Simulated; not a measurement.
Values are calculated unless marked as measured or tabulated.
Species: Po IV. Configuration: [Hg] 6p1 (the NIST ground configuration). Code: a radial shooting solver on a logarithmic mesh with Libxc functionals. Model: scalar-relativistic Kohn-Sham, LDA (Slater exchange, Perdew-Wang correlation), spin-polarised, spherical densities, finite nucleus; open shells are filled with parallel spins first (spin-orbit coupling, left out, can overturn this in heavy ions); Fermi nuclear charge, rms radius 5.5628 fm.

Local quantities along the radius. ELF = 1/(1 + alpha^2) is the electron localisation function; alpha = (tau - tau_W)/tau_unif compares the Pauli kinetic energy density with that of the uniform gas (summed over spins); 4 pi r^2 rho is in e/bohr. tau is taken from the large components.

r (bohr),ELF,alpha,4 pi r^2 rho
0.0008027,1.000,0.02096,10.13
0.001088,0.999,0.02284,15.63
0.001463,0.999,0.02567,23.43
0.001982,0.999,0.03021,34.69
0.002665,0.999,0.03737,49.31
0.003612,0.998,0.04988,67.87
0.004856,0.995,0.07209,87.74
0.006529,0.987,0.1160,105.8
0.008849,0.955,0.2159,116.9
0.0119,0.834,0.4458,116.6
0.01612,0.528,0.9454,108.1
0.02168,0.336,1.406,105.4
0.02938,0.461,1.082,123.2
0.0395,0.699,0.6563,152.1
0.0531,0.714,0.6333,158.1
0.07197,0.438,1.132,133.3
0.09676,0.399,1.228,130.1
0.1311,0.685,0.6787,151.1
0.1763,0.588,0.8366,122.4
0.2389,0.296,1.544,86.87
0.3213,0.646,0.7407,102.0
0.4319,0.667,0.7064,82.13
0.5854,0.334,1.414,40.12
0.787,0.522,0.9573,28.35
1.067,0.650,0.7334,19.83
1.434,0.454,1.096,9.477
1.944,0.391,1.249,3.742
2.613,0.449,1.107,1.229
3.513,0.242,1.768,0.2307
4.761,0.018,7.376,0.01630
6.401,0.000,73.57,0.0003558

On this mesh the ELF has minima near r = 0.022, 0.084, 0.24, 0.59, 1.7 bohr, which separate the shells, and maxima near 0.046 (0.74), 0.15 (0.71), 0.37 (0.72), 0.92 (0.65), 2.6 (0.45).

Self-consistent cycle (total energy in hartree, residual of the potential): 1: -22143.51545, 2e+01; 2: -22166.62853, 1e+01; 3: -22171.97999, 9e-01; 4: -22171.77447, 9e-01; 5: -22171.83017, 3e-02; 6: -22171.83444, 1e-02; 7: -22171.83448, 5e-03; 8: -22171.83452, 2e-03; 9: -22171.83453, 4e-05; 10: -22171.83453, 2e-05; 11: -22171.83453, 7e-06; 12: -22171.83453, 1e-06; 13: -22171.83453, 2e-08; 14: -22171.83453, 7e-09.

Cost: the run behind this took 0.38 s on one thread of Arm Neoverse N1. The host was shared, so the time is rough.
